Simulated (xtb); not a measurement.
Input for xtb:
```
$ xtb mol.xyz --gfn 1 --alpb cs2 --json

# file mol.xyz
5

F     -1.25521109    -0.59016274    -1.10733380
C     -0.81788382     0.01960982    -0.02293889
F     -1.31527921    -0.58708967     1.03701563
F     -1.24067541     1.26863000    -0.03657222
Br     1.12022270    -0.02685878     0.03141848
```

**Question.** Estimate the total energy that GFN1-xTB with ALPB(cs2) in xtb returns for this input.

**Answer.** -21.434094 Ha

**Question.** Give the HOMO-LUMO gap at the level GFN1-xTB with ALPB(cs2).

**Answer.** 5.34 eV

**Question.** Estimate the partial charges in atom order that GFN1-xTB with ALPB(cs2) returns for this input.

**Answer.** F1 -0.22, C2 0.69, F3 -0.22, F4 -0.22, Br5 -0.02

**Question.** Estimate the dipole moment that GFN1-xTB with ALPB(cs2) returns for this input.

**Answer.** 0.42 D
